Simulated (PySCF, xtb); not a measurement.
(E)-1-chloro-1-fluoroprop-1-ene (C₃H₄ClF), SMILES C/C=C(\F)Cl.

GFN2-xTB run with xtb at its own geometry gives an orbital gap of 4.76 eV and a dipole moment of 2.41 D.

Coordinates come from a B3LYP-D3(BJ)/def2-SVP optimisation.

Question: What does PBE/def2-TZVP in PySCF give? (The exact figures need the calculation; the answer reports its results.)

Answer: gap 5.15 eV (levels -5.97 and -0.82 eV), dipole 1.60 D.
